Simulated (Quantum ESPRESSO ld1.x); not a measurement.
Results of a calculation; reference values are marked as such.
Species: Np46+. Configuration: [Kr] 4d10 4f1. Level of theory: Dirac Kohn-Sham, LDA (Slater exchange, Perdew-Zunger correlation), spin-unpolarised, spherical densities, point nucleus; open shells are shared between the two j in proportion to 2j + 1 (ld1.x of Quantum ESPRESSO 7.5).

Normalised radial functions P(r) = r R(r) (large component), r in bohr:

```
   r/bohr * 4d3/2, o 4d5/2 (the largest magnitude, 2, reaches the edge; | marks zero, & curves that meet)
0.0005396                             &
 0.000686                             &
0.0008721                             &
 0.001109                             &
 0.001409                             &
 0.001792                             &
 0.002278                             &
 0.002895                             &
 0.003681                             &
 0.004679                             &
 0.005949                             &
 0.007562                             &
 0.009613                             &
  0.01222                             |&
  0.01554                             |&
  0.01975                             | &
  0.02491                             |  o*
  0.03166                             |    o*
  0.04025                             |       o*
  0.05117                             |          o*
  0.06505                             |              o*
  0.08269                             |                o*
   0.1051                             |              *o
   0.1336                             |       *o
   0.1699                        * o  |
    0.216          * o                |
   0.2746  *o                         |
    0.349   &                         |
   0.4437           o*                |
   0.5641                     &       |
   0.7171                           & |
   0.9116                             &
```

4d3/2: eigenvalue -2624.1 eV, 1 radial node at r = 0.156 bohr, <r> = 0.311 bohr, 90 % of the charge inside 0.454 bohr. 4d5/2: eigenvalue -2566.1 eV, 1 radial node at r = 0.161 bohr, <r> = 0.318 bohr, 90 % of the charge inside 0.465 bohr.

Cost: the calculation behind this needed 1.4 s of wall time on one thread (processor not recorded).
